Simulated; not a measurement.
Basis-set extrapolation for C$_{5}$H$_{8}$O$_{2}$ (`C=CC(=O)OCC`) (PBE0-D4/def2-TZVP geometry, frozen core). Multiplicity 1, RHF reference.

|  | def2-TZVPP | def2-QZVPP |
| --- | --- | --- |
| HF | -343.858932 | -343.874426 |
| MP2 correlation | -1.280200 | -1.369984 |
| CCSD(T) correlation | -1.378361 | not run |

Energies in hartree. Use E(X) = E(∞) + A·exp(−7.88·√X) for Hartree–Fock and E(X) = E(∞) + B·X^(−2.97) for correlation, with X = 3 and 4, and add CCSD(T) minus MP2 of the smaller set to the MP2 limit.

Problem. What is the CCSD(T) energy at the basis-set limit?

Solution. HF limit: -343.874426 + (-0.015494) × 0.13774 = -343.87656. MP2 limit: -1.369984 + (-0.089784) × 0.74074 = -1.43649. Higher-order term: -1.378361 − (-1.280200) = -0.09816. Total: -345.41121 hartree, 456.6 kJ/mol below CCSD(T)/def2-TZVPP.

Wall times of runs on this molecule (15 atoms): PBE0-D4/def2-TZVPP single point, 1.8 s; PBE0-D4/def2-TZVP relaxation, 17 s. They ran on one NVIDIA H100 GPU, with 2 threads of AMD EPYC 7R13. The hosts and some GPUs were shared with other jobs. The program was a development build.
